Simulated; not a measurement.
Results at the PBE0-D4/def2-TZVP geometry: HOMO energy (PBE/def2-TZVPP) -7.25 eV; size of the dipole moment (PBE/def2-TZVPP) 3.14 D; size of the dipole moment (ωB97M-V/def2-TZVPP) 3.24 D.

Which molecule gave them?
A. `[CH3][Ge]([CH3])([F])[Cl]`
B. `[F][GeH2][C](F)(F)F`
C. `[F][Ge]([F])([SH])[SH]`
D. `F[CH]([GeH3])CCl`

A. The others give `F[CH]([GeH3])CCl`: -6.96, 2.36, 2.56; `[F][GeH2][C](F)(F)F`: -7.97, 2.14, 2.42; `[F][Ge]([F])([SH])[SH]`: -7.13, 2.23, 2.36.

Wall times of runs on species here: PBE0-D4/def2-TZVP vibrational analysis (2 runs), 2.1 to 2.3 min each. They ran on 4 threads of Arm Neoverse V1 (where recorded). Some shared hosts; development build.
